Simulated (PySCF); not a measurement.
Compound: C4H7Al.
SMILES: `[AlH2][C@@H]1[C@H]2C[C@@H]12`

Jobs on this species (12 atoms, 44 electrons) with PySCF (density fitting). Hardware of each: one thread, AMD EPYC 9R45 (x86_64), no GPU, on a shared host. The host was shared with other jobs, so the times are rough. Peak memory is the resident size of the whole Python process, interpreter and libraries included.

```
level and settings                                                             work  basis functions  SCF cycles  wall time  peak memory
        PBE0/6-31G  shieldings, ring-centre shieldings, charges and field gradients               63           ?          ?            ?
     OPBE/pcSseg-2                               shieldings, ring-centre shieldings              285           ?          ?            ?
     WP04/pcSseg-2                               shieldings, ring-centre shieldings              285          14       18 s      1.1 GiB
  LC-wPBE/pcSseg-2                               shieldings, ring-centre shieldings              285          12       32 s      1.1 GiB
     BP86/pcSseg-2                               shieldings, ring-centre shieldings              285          14       27 s     0.88 GiB
    B3LYP/pcSseg-2                               shieldings, ring-centre shieldings              285          13       18 s      1.1 GiB
    B97-D/pcSseg-2                               shieldings, ring-centre shieldings              285          14       27 s     0.88 GiB
      KT3/pcSseg-2                               shieldings, ring-centre shieldings              285          14       28 s     0.88 GiB
  wB97X-D/pcSseg-2                               shieldings, ring-centre shieldings              285          13       24 s      1.2 GiB
```

Question: Fill in the missing figures.

Answer: 
- PBE0/6-31G; shieldings, ring-centre shieldings, charges and field gradients: 2.7 s, 0.54 GiB, 12 SCF cycles
- OPBE/pcSseg-2; shieldings, ring-centre shieldings: 27 s, 0.88 GiB, 14 SCF cycles

Question: What do all jobs in the table cost together?

Answer: About 3.4 min; the longest takes about 16 % of that, and about 12 times as long as the shortest.
